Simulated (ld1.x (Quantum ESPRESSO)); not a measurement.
## BLYP PAW dataset for Sc, fully relativistic all-electron reference.

```json
{
  "Element": "scandium",
  "Generator": "ld1.x (Quantum ESPRESSO) 7.5",
  "Type": "PAW",
  "Functional": "BLYP",
  "Relativity": "fully relativistic",
  "Frozen core": "[Ne]",
  "Valence charge": "11",
  "Reference configuration": "3s2 3p6 3d1 4s2 4p0",
  "Partial waves": "3s (bound): rcut 1.60, rcutus 1.85 bohr; 4s (bound): rcut 1.60, rcutus 1.85 bohr; 3p (bound): rcut 1.70, rcutus 1.95 bohr; 4p (bound, empty): rcut 1.70, rcutus 1.95 bohr; 3d (bound): rcut 1.50, rcutus 1.80 bohr; 3d channel at 3.3 Ry: rcut 1.50, rcutus 1.80 bohr",
  "Local potential": "all-electron potential smoothed inside 1.70 bohr (lloc = -1)",
  "Core correction": "a·sin(br)/r model core, default radius (core density twice the valence density)",
  "Augmentation charge": "PSQ, inside the norm-conserving radii"
}
```

Open shells are filled in proportion to 2j + 1 (rel_dist='average').

All-electron outer shells of the reference configuration (BLYP, scalar-relativistic, ld1.x):

| shell | level (eV) | outermost node (bohr) | outermost maximum (bohr) |
| --- | --- | --- | --- |
| 2s | -474.22 | 0.10 | 0.28 |
| 2p | -388.35 | – | 0.23 |
| 3s | -54.73 | 0.42 | 0.92 |
| 3p | -33.38 | 0.39 | 0.97 |
| 4s | -4.04 | 1.33 | 3.06 |
| 3d | -3.11 | – | 1.10 |
| 4p | -1.32 | 1.49 | 4.08 |

Calculated quality:

| Property | Result |
| --- | --- |
| Largest excitation error | +5.0 meV (all-electron minus pseudo) for 3s2 3p6 3d0 4s2 4p1, out of 7 test configurations |
| Density cutoff estimated by the generator | 557 Ry |

The ghost test of this file was not conclusive.

Generation and tests took about 2.1 s on one core of a shared server CPU.
